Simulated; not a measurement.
Program: an electronic-structure code.

Input:

```yaml
crystal:
  periodic: [false, false, false]
  atoms:
    - { symbol: "N", position_ang: [-0.643712, 0.708892, -0.932121] }
    - { symbol: C, position_ang: [0.27216, -0.277836, -0.357486] }
    - { symbol: B, position_ang: [0.056444, -0.555994, 1.168383] }
    - { symbol: F, position_ang: [-0.710657, 0.253033, 1.895634] }
    - { symbol: H, position_ang: [-0.316667, 1.017059, -1.844952] }
    - { symbol: H, position_ang: [-0.68838, 1.535912, -0.341706] }
    - { symbol: H, position_ang: [1.355541, -0.03766, -0.459427] }
    - { symbol: H, position_ang: [0.164033, -1.23453, -0.891932] }
    - { symbol: H, position_ang: [0.599637, -1.455175, 1.746508] }
basis:
  gaussian: { orbitals: "6-31G*" }
hamiltonian:
  xc: b3lyp
md:
  timestep: 0.5
  n_steps: 25
  ensemble: nve_milne
  temperature: 30000.0
  initial_velocities: maxwell_boltzmann
  seed: 479274
  masses: [{ species: H, mass: 2.014 }]
scf:
  lower_state_search: "off"
```

Launched with:

```bash
$ dft run input.yaml --threads 1 --pin off --max-ram 2048MiB --backend cpu --events-out ev --progress --plain --runs-dir out
```

What happens when this is run, and what is wrong with the input?

The starting temperature is far beyond what bonds survive. The program accepted the input, but its numbers aren't properties of this system. All steps were run.

```
md step     0: t =     0.00 fs  T = 30000.0 K  F+E_penalty+E_count = -6002.74158548 eV  E_kin = 27.144600 eV  conserved = -5975.59698570 eV  (13 SCF iters)
md step     1: t =     0.50 fs  T = 29190.8 K  F+E_penalty+E_count = -6001.97888745 eV  E_kin = 26.412447 eV  conserved = -5975.56644055 eV  (19 SCF iters)
md step     2: t =     1.00 fs  T = 26960.0 K  F+E_penalty+E_count = -5999.98686684 eV  E_kin = 24.393919 eV  conserved = -5975.59294791 eV  (19 SCF iters)
md step     3: t =     1.50 fs  T = 24181.8 K  F+E_penalty+E_count = -5997.47100148 eV  E_kin = 21.880214 eV  conserved = -5975.59078711 eV  (19 SCF iters)
md step     4: t =     2.00 fs  T = 22213.7 K  F+E_penalty+E_count = -5995.71906060 eV  E_kin = 20.099392 eV  conserved = -5975.61966901 eV  (19 SCF iters)
md step     5: t =     2.50 fs  T = 21789.6 K  F+E_penalty+E_count = -5995.31987092 eV  E_kin = 19.715679 eV  conserved = -5975.60419232 eV  (20 SCF iters)
md step     6: t =     3.00 fs  T = 21939.7 K  F+E_penalty+E_count = -5995.46043744 eV  E_kin = 19.851436 eV  conserved = -5975.60900126 eV  (20 SCF iters)
md step     7: t =     3.50 fs  T = 21790.2 K  F+E_penalty+E_count = -5995.28568171 eV  E_kin = 19.716196 eV  conserved = -5975.56948528 eV  (21 SCF iters)
md step     8: t =     4.00 fs  T = 21104.4 K  F+E_penalty+E_count = -5994.67185327 eV  E_kin = 19.095683 eV  conserved = -5975.57616993 eV  (22 SCF iters)
md step     9: t =     4.50 fs  T = 20165.7 K  F+E_penalty+E_count = -5993.86244364 eV  E_kin = 18.246291 eV  conserved = -5975.61615313 eV  (22 SCF iters)
md step    10: t =     5.00 fs  T = 19315.0 K  F+E_penalty+E_count = -5993.05431170 eV  E_kin = 17.476641 eV  conserved = -5975.57767094 eV  (22 SCF iters)
md step    11: t =     5.50 fs  T = 18530.7 K  F+E_penalty+E_count = -5992.34675029 eV  E_kin = 16.766942 eV  conserved = -5975.57980857 eV  (22 SCF iters)
md step    12: t =     6.00 fs  T = 17856.1 K  F+E_penalty+E_count = -5991.76683601 eV  E_kin = 16.156599 eV  conserved = -5975.61023676 eV  (23 SCF iters)
md step    13: t =     6.50 fs  T = 17367.7 K  F+E_penalty+E_count = -5991.29636663 eV  E_kin = 15.714603 eV  conserved = -5975.58176389 eV  (23 SCF iters)
md step    14: t =     7.00 fs  T = 16946.1 K  F+E_penalty+E_count = -5990.91464954 eV  E_kin = 15.333171 eV  conserved = -5975.58147823 eV  (24 SCF iters)
md step    15: t =     7.50 fs  T = 16571.5 K  F+E_penalty+E_count = -5990.59805649 eV  E_kin = 14.994216 eV  conserved = -5975.60384012 eV  (24 SCF iters)
md step    16: t =     8.00 fs  T = 16284.2 K  F+E_penalty+E_count = -5990.31983429 eV  E_kin = 14.734268 eV  conserved = -5975.58556643 eV  (24 SCF iters)
md step    17: t =     8.50 fs  T = 16007.1 K  F+E_penalty+E_count = -5990.06693150 eV  E_kin = 14.483524 eV  conserved = -5975.58340778 eV  (25 SCF iters)
md step    18: t =     9.00 fs  T = 15724.5 K  F+E_penalty+E_count = -5989.82637031 eV  E_kin = 14.227851 eV  conserved = -5975.59851948 eV  (26 SCF iters)
md step    19: t =     9.50 fs  T = 15461.3 K  F+E_penalty+E_count = -5989.57850855 eV  E_kin = 13.989668 eV  conserved = -5975.58884048 eV  (26 SCF iters)
md step    20: t =    10.00 fs  T = 15168.1 K  F+E_penalty+E_count = -5989.30963494 eV  E_kin = 13.724414 eV  conserved = -5975.58522059 eV  (27 SCF iters)
md step    21: t =    10.50 fs  T = 14820.0 K  F+E_penalty+E_count = -5989.00349767 eV  E_kin = 13.409449 eV  conserved = -5975.59404890 eV  (28 SCF iters)
md step    22: t =    11.00 fs  T = 14423.2 K  F+E_penalty+E_count = -5988.64221389 eV  E_kin = 13.050436 eV  conserved = -5975.59177768 eV  (28 SCF iters)
md step    23: t =    11.50 fs  T = 13973.9 K  F+E_penalty+E_count = -5988.23053345 eV  E_kin = 12.643850 eV  conserved = -5975.58668310 eV  (29 SCF iters)
md step    24: t =    12.00 fs  T = 13493.7 K  F+E_penalty+E_count = -5987.79941337 eV  E_kin = 12.209403 eV  conserved = -5975.59000997 eV  (49 SCF iters)
md step    25: t =    12.50 fs  T = 13052.0 K  F+E_penalty+E_count = -5987.40509494 eV  E_kin = 11.809732 eV  conserved = -5975.59536271 eV  (91 SCF iters)
Total energy: -5987.40537249 eV, -220.0330890299 hartree
Atom 0 at    -0.882795     1.130418    -1.017350 Å, force     4.310359     0.507750     9.913191 eV/Å
Atom 1 at     0.495640    -0.120123    -0.371229 Å, force     0.303730     1.311074     1.111402 eV/Å
Atom 2 at     0.321701    -0.369078     1.300527 Å, force    -3.354592     0.317791    -0.373668 eV/Å
Atom 3 at    -0.990414     0.058383     1.931859 Å, force     4.406144    -1.214353    -2.034945 eV/Å
Atom 4 at    -0.940207     0.827217    -1.870317 Å, force     0.304543    -2.102196    -7.902252 eV/Å
Atom 5 at     0.820506     2.446017    -0.270385 Å, force    -1.432723    -1.581973    -1.037750 eV/Å
Atom 6 at     1.601652    -0.471257    -0.960686 Å, force    -3.673336     1.394127     1.259591 eV/Å
Atom 7 at     0.095447    -4.910225    -1.070415 Å, force     0.006481     0.159509     0.032092 eV/Å
Atom 8 at     1.082012    -1.105434     2.004008 Å, force    -0.870605     1.208271    -0.967661 eV/Å
Dipole moment:     0.509216     0.480716    -0.418104 e Å
```

Cost: the B3LYP/6-31G* dynamics run behind this (9 atoms in its input) took 77 s (wall time) on one thread of Arm Neoverse N1, with a peak memory of 0.12 GiB. The host was shared with other jobs. The program was a development build.
